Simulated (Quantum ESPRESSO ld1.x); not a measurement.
Fm77+, 23 electrons, occupied as [Ar] 3d5 (the NIST ground configuration). All-electron calculation, Dirac Kohn-Sham, PBEsol, spin-unpolarised, spherical densities, point nucleus; open shells are shared between the two j in proportion to 2j + 1. Program: ld1.x of Quantum ESPRESSO 7.5.

Unscreened Slater integrals over Kohn-Sham orbitals (eV). Large and small components are both included.

F0(3d5/2,3d5/2): 206.59
F2(3d5/2,3d5/2): 107.10
F4(3d5/2,3d5/2): 69.363
F0(3d5/2,3d3/2): 211.03
F2(3d5/2,3d3/2): 108.33
G2(3d5/2,3d3/2): 104.16
G4(3d5/2,3d3/2): 67.390
F0(3d5/2,3p3/2): 191.38
F2(3d5/2,3p3/2): 90.890
G1(3d5/2,3p3/2): 93.572
G3(3d5/2,3p3/2): 63.418
F0(3d5/2,3p1/2): 206.86
G3(3d5/2,3p1/2): 74.524
F0(3d5/2,3s1/2): 199.28
G2(3d5/2,3s1/2): 83.401
F0(3d3/2,3d3/2): 215.92
F2(3d3/2,3d3/2): 110.07
F0(3d3/2,3p3/2): 194.90
F2(3d3/2,3p3/2): 90.226
G1(3d3/2,3p3/2): 90.001
G3(3d3/2,3p3/2): 60.935
F0(3d3/2,3p1/2): 211.47
G1(3d3/2,3p1/2): 117.00
F0(3d3/2,3s1/2): 203.22
G2(3d3/2,3s1/2): 81.693
F0(3p3/2,3p3/2): 182.92
F2(3p3/2,3p3/2): 89.991
F0(3p3/2,3p1/2): 195.32
G2(3p3/2,3p1/2): 87.061
F0(3p3/2,3s1/2): 189.05
G1(3p3/2,3s1/2): 120.06
F0(3p1/2,3p1/2): 212.16
F0(3p1/2,3s1/2): 203.37
G1(3p1/2,3s1/2): 122.52
F0(3s1/2,3s1/2): 196.54

The run behind this took 0.59 s of wall time on one thread (processor not recorded).
